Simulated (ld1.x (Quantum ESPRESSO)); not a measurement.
**What one change does to a pseudopotential (polonium, ultrasoft)**

- Element: polonium
- Generator: ld1.x (Quantum ESPRESSO) 7.5
- Type: ultrasoft
- Functional: PBE
- Relativity: scalar-relativistic
- Frozen core: [Kr] 4d10 4f14 5s2
- Valence charge: 22
- Reference configuration: 5p6 5d10 6s2 6p4
- Partial waves: 6s (bound): rcut 1.35, rcutus 1.85 bohr; 6s channel at -0.6 Ry: rcut 1.35, rcutus 1.85 bohr; 5p (bound): rcut 1.20, rcutus 1.35 bohr; 6p (bound): rcut 1.20, rcutus 1.35 bohr; 5d (bound): rcut 0.95, rcutus 1.05 bohr; 5d channel at -1.85 Ry: rcut 0.95, rcutus 1.05 bohr
- Local potential: all-electron potential smoothed inside 0.95 bohr (lloc = -1)
- Core correction: none
- Augmentation charge: PSQ, radius 0.75 bohr

Change: local potential all-electron potential smoothed inside 0.76 bohr (lloc = -1).

Cutoffs: the cutoffs (Ry, on a coarse ladder) from which the occupation-weighted sum of valence levels, in a spherical-Bessel basis at the reference potential, stays within 10 and 1 mRy of its value at 400 Ry; they do not see the model core or the augmentation charge, which bear on the density cutoff. Errors are all-electron minus pseudo energies relative to the spin-unpolarised reference configuration.

Q: What does the change do?

A: Both files keep a bound ghost (s); of the 7 tests that both files solve, the error grows in 5 and shrinks in 2 by more than 15 % and 0.3 meV (median size 27.1 → 35.2 meV).

| quantity | base | changed |
| --- | --- | --- |
| cutoffs, loose and tight | 100 Ry, 200 Ry | not determined |
| bound ghosts | s | s (p not tested, overlap not positive) |
| error for 5p6 5d10 6s2 6p3, meV [ΔE 9.21 eV] | +15 | +28 |
| error for 5p6 5d10 6s2 6p2, meV [ΔE 26.20 eV] | +41 | +80 |
| error for 5p6 5d10 6s2 6p1, meV [ΔE 51.71 eV] | +70 | +26 |
| error for 5p6 5d9 6s2 6p5, meV [ΔE 29.35 eV] | -20 | +76 |
| error for 5p6 5d10 6s2 6p0, meV [ΔE 86.31 eV] | +77 | -35 |
| error for 5p5 5d10 6s2 6p4, meV [ΔE 113.78 eV] | -27 | -117 |
| error for 5p6 5d10 6s2 6p3.5, meV [ΔE 3.69 eV] | +6.3 | +11 |
| s: phases at 1.99 bohr within 0.05 rad from the reference energy up to (Ry; the scan ends near 5) | to the end of the scan | to the end of the scan |
| p: phases at 1.99 bohr within 0.05 rad from the reference energy up to (Ry; the scan ends near 5) | to the end of the scan | to the end of the scan |
| d: phases at 1.99 bohr within 0.05 rad from the reference energy up to (Ry; the scan ends near 5) | 3.7 | 3.4 |
| lowest overlap eigenvalue by channel | s 0.14, p 0.04, d 0.73 | s 0.01, p -0.00, d 0.70 |

Changed file: the overlap operator is not positive definite in a basis up to 400 Ry (lowest eigenvalue p -0.0048), so the file is unfit for use: the generalised eigenproblem breaks down once the basis is large enough, and its test numbers describe a broken file. A true bound ghost makes a file unfit for plane-wave use even where its test errors are small: the radial tests pick states by their node count and pass the ghost by.

The phases are scanned on a grid, which can step over a narrow ghost, so a range of agreement may be shorter than given.

Run times: of two timed runs behind this, the shorter took 2.4 s of wall time and the longer 2.5 s, on one thread (processor not recorded).
